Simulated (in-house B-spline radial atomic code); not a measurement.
**TDHF excitations of neutral nobelium**

Method: TDHF. Computed with an all-electron radial atomic-structure program (B-spline basis): linear response of the closed shell [Rn] 5f14 7s2 with bare exchange (time-dependent Hartree-Fock); scalar-relativistic (spin-free one-electron X2C), finite nucleus, no spin-orbit coupling, no double excitations, S, P, D and F terms only; shells from n = 5 respond. Only terms of natural parity with L up to 3 were computed.

Spin-orbit coupling is strong here, so these LS terms don't match observed levels.

Command:
```bash
python run_td.py task.json out
```
Settings (radii: box in bohr, nucleus in fm):
```
Z                        102
electrons                102
configuration            [Rn] 5f14 7s2
hamiltonian              x2c
method                   hf
box_radius               75
rms_radius               5.89892
intervals                76
```

Cost of the run: 5.7 s on 1 thread of Arm Neoverse N1, with other jobs on the host.

The lowest states, in the order of their Tamm-Dancoff energies; the method's threshold (minus the highest occupied level) is 5.629 eV. Labels give the largest channel, * marks a mixed state, and oscillator strengths are full-response dipole values. Energies in eV:

| state | full response | Tamm-Dancoff | oscillator strength |
| --- | --- | --- | --- |
| 7s → 7p 3P | ? | ? | - |
| 7s → 6d 3D | 2.890 | 2.992 | - |
| 7s → 7p 1P | 3.200 | 3.275 | 1.74 |
| 7s → 8s 3S | 3.430 | 3.455 | - |
| 7s → 8s 1S | ? | ? | - |
| 7s → 6d 1D | 3.827 | 3.865 | - |
| 7s → 8p 3P | 4.212 | 4.227 | - |
| 7s → 8p 1P | 4.400 | 4.419 | 0.185 |
| 7s → 7d 3D | 4.432 | 4.441 | - |
| 7s → 9s 3S | 4.548 | 4.553 | - |

Problem. Where does 7s → 7p 3P lie?

Solution. At 1.659 eV in full response, 1.955 eV in Tamm-Dancoff.

Problem. Where does 7s → 8s 1S lie?

Solution. At 3.812 eV in full response, 3.822 eV in Tamm-Dancoff.

Problem. How large is the singlet-triplet splitting of 7s → 7p (P terms) in Tamm-Dancoff?

Solution. 1.32 eV, from the unrounded values.

Problem. What polarisabilities and dispersion coefficient does the method give?

Solution. Dipole 146.8 bohr³, quadrupole 2843 bohr⁵, C6 2194 hartree·bohr⁶ for two such species. Recommended dipole value: 110 ± 6 bohr³ (Schwerdtfeger and Nagle, table of static dipole polarizabilities (2023 update)), which includes relativity and correlation.
